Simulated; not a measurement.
These are the eigenvalues of the occupied orbitals of an atom or ion with whole-number occupations (hartree). All-electron calculation, Dirac Kohn-Sham, exchange-only PBE, spin-unpolarised, spherical densities, finite nucleus; Fermi nuclear charge, rms radius of each element as measured or else 0.836 A^(1/3) + 0.57 fm. Program: a radial shooting solver on a logarithmic mesh with Libxc functionals.

| orbital | eigenvalue |
|---|---|
| 1s1/2 | -3743.859 |
| 2s1/2 | -783.7422 |
| 2p1/2 | -759.9608 |
| 2p3/2 | -658.2493 |
| 3s1/2 | -280.2513 |
| 3p1/2 | -269.7395 |
| 3p3/2 | -245.5742 |
| 3d3/2 | -229.0078 |
| 3d5/2 | -223.8426 |

Which element is it, and in what charge state? The configuration may be excited. Open shells, if any, fill j = l - 1/2 first.

Answer. Z = 86, radon, charge +58: Rn58+ in [Ar] 3d10. The list shows which subshells hold electrons but not how many an open one holds; the 1s level, -3743.9 hartree, gives Z - s = 86.5 by -(Z - s)^2/2, which with screening and relativity narrows Z to a few neighbours, and the depths of the outer levels then fix element, charge and occupations together.

Time and hardware: the run behind this took 0.07 s (wall time) on one thread (processor not recorded).
